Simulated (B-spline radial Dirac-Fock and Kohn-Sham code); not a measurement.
# Sg 5d5/2: cross section and angular parameters

System: the Sg atom, configuration [Rn] 5f14 6d4 7s2 (predicted ground configuration); threshold 194.6 eV (orbital energy of the model). The computed values come from a radial B-spline solver: Dirac-Hartree-Slater photoionisation with a Latter tail; cross sections with all multipoles, angular parameters from the dipole term and its interference with E2.

Input of the calculation (task.json; shells as n, l, electrons):

```json
{"items": [{
  "Z": 106,
  "q": 0,
  "cfg": [[1, 0, 2], [2, 0, 2], [2, 1, 6], [3, 0, 2], [3, 1, 6], [3, 2, 10], [4, 0, 2], [4, 1, 6], [4, 2, 10], [4, 3, 14], [5, 0, 2], [5, 1, 6], [5, 2, 10], [5, 3, 14], [6, 0, 2], [6, 1, 6], [6, 2, 4], [7, 0, 2]],
  "A": 269,
  "rrms": 5.9666,
  "do": "xps",
  "hv": [52.2, 59.3, 60, 79.4, 90.9, 168.0, 200, 217.0, 363.0, 371.0, 527.0, 539.0, 600, 800, 840.0, 893.0, 1460.0, 1770.0, 1950.0, 2530.0, 2770.0, 2984.4, 4000, 4150.0, 6000, 10300.0, 11000.0, 12700.0, 15000]
}]}
```

Run with: `python xray2_run.py task.json out`

For linearly polarised light dσ/dΩ = σ/(4π) [1 + β P₂(cos θ) + (δ + γ cos²θ) sin θ cos φ], with θ from the polarisation vector and φ the angle between the beam and the projection of the electron momentum on the plane normal to the polarisation.

```
hν (eV)  σ (kb)       β       γ       δ
    217     704   0.231   0.055  -0.005
    363     167  -0.585   0.521  -0.115
    371     165  -0.648   0.476  -0.111
    527     170  -0.316  -0.102   0.074
    539     170  -0.265  -0.092   0.078
    600     169  -0.027  -0.013   0.090
    800     149   0.498   0.224   0.069
    840     144   0.571   0.250   0.063
    893     138   0.654   0.274   0.055
   1460    79.6   1.125   0.200   0.008
   1770    60.1   1.236   0.107   0.002
   1950    51.5   1.281   0.062   0.000
   2530    32.7   1.369  -0.026   0.003
   2770    27.6   1.390  -0.040   0.005
 2984.4    23.9   1.404  -0.044   0.007
   4000    13.1   1.434   0.015   0.020
   4150    12.1   1.435   0.031   0.022
   6000       ?       ?       ?       ?
  10300    1.26   1.323   0.969   0.104
  11000    1.05   1.306   1.067   0.113
  12700   0.698   1.266   1.292   0.136
  15000   0.427   1.215   1.565   0.168
```

Q: Give the values at 6000 eV.

A: σ = 5.17 kb, β = 1.420, γ = 0.296, δ = 0.046.
